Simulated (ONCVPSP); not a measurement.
**Configuration tests for rhenium (Re) (ONCV)**

rhenium (Re), optimised norm-conserving Vanderbilt (ONCV), made with ONCVPSP 4.0.1 (PBE, scalar-relativistic). Core [Kr] 4d10 4f14, reference 5s2 5p6 5d5 6s1 (charge +1). Waves: 5s+6s: rc 1.85 bohr, ncon 4, nbas 7, qcut 7.7 1/bohr, 2 projectors; 5p: rc 1.45 bohr, ncon 4, nbas 9, qcut 8.9 1/bohr, 2 projectors, debl 1.6 Ha; 5d: rc 2.60 bohr, ncon 4, nbas 8, qcut 5.4 1/bohr, 2 projectors, debl 3.4 Ha. Local part: polynomial inside 1.30 bohr (lpopt 2, dvloc0 2 Ha). Core correction: Teter function, fcfact 4.5, rcfact 1.35.

In the p channel the program set the typed energies aside and used -2.014, 0.250 Ha.

Energies are relative to the spin-unpolarised reference configuration 5s2 5p6 5d5 6s1; without spin polarisation the order of configurations can differ from experiment.

| valence configuration | charge | ΔE all-electron (eV) | error AE − PS (meV) |
| --- | --- | --- | --- |
| 5s2 5p6 5d5 6s2 | 0 | -9.248 | +11 |
| 5s2 5p6 5d5 6s0 | +2 | 16.322 | +11 |
| 5s2 5p6 5d4 6s0 | +3 | 43.451 | +134 |
| 5s2 5p6 5d5 6s0 6p1 | +1 | 5.807 | +1.9 |

Levels in the configuration 5s2 5p6 5d4 6s0:

| level | all-electron (eV) | pseudo (eV) |
| --- | --- | --- |
| 5s | -115.029 | -114.922 |
| 5p | -76.540 | -76.363 |
| 5d | -33.060 | -32.875 |

Note: no bound ghost flagged; GHOST(+) flagged for d at 62.4 eV.

Timing: the ONCVPSP run behind this took 4.5 s on one thread (processor not recorded).
